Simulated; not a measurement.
Start from `S[CH2][SbH2]` and change one atom or group to get `[CH3][SbH][CH2]S`.

PBE0-D4/def2-TZVP geometries, multiplicity 1. Each molecule was computed in one conformer, which needn't be the lowest.

Elements past krypton have def2 core potentials.

```csv
property,`S[CH2][SbH2]`
LUMO energy (ωB97M-V/def2-TZVPP) / eV,1.01
HOMO energy (ωB97M-V/def2-TZVPP) / eV,-9.17
HOMO–LUMO gap (ωB97M-V/def2-TZVPP) / eV,10.17
size of the dipole moment (B3LYP/def2-TZVPP) / D,1.37
size of the dipole moment (ωB97M-V/def2-TZVPP) / D,1.39
HOMO energy (PBE0/def2-TZVPP) / eV,-6.92
```

(1) Give the same properties after the change, and the shifts. (Estimate.)

## Answers

(1) The calculation gave: 
```tsv
property	`[CH3][SbH][CH2]S`	shift
LUMO energy (ωB97M-V/def2-TZVPP) / eV	1.09	0.08
HOMO energy (ωB97M-V/def2-TZVPP) / eV	-8.47	0.70
HOMO–LUMO gap (ωB97M-V/def2-TZVPP) / eV	9.56	-0.61
size of the dipole moment (B3LYP/def2-TZVPP) / D	0.97	-0.40
size of the dipole moment (ωB97M-V/def2-TZVPP) / D	0.98	-0.41
HOMO energy (PBE0/def2-TZVPP) / eV	-6.39	0.53
```

With PBE0 the HOMO rises by 0.53 eV and the LUMO rises by 0.11 eV, so the gap narrows by about 0.42 eV. PBE moves the HOMO by 0.36 eV and ωB97M-V by 0.70 eV. Dipoles are sizes alone; their direction can turn.

B3LYP here is the variant with VWN-RPA as its local correlation; programs differ in this.

Spin–orbit coupling is left out; it splits and shifts lone-pair levels of the heavy atoms by tenths of an eV.

Positive LUMOs are unbound, so they and the gaps depend on the basis.

Wall times of runs on species here (8 to 11 atoms): PBE0-D4/def2-TZVPP single point (2 runs), 3.1 to 3.4 s each on 2 to 4 threads; B97M-V/def2-TZVPP single point, 12 s on 2 threads; wB97M-V/def2-TZVPP single point (2 runs), 12 to 14 s each on 2 to 4 threads; PBE0-D4/def2-TZVP relaxation (2 runs), 36 to 47 s each on 2 to 4 threads; PBE0-D4/def2-TZVP vibrational analysis, 2.1 min on 2 threads. They ran on Arm Neoverse V1 or Arm Neoverse V2. The hosts were shared with other jobs. The program was a development build.
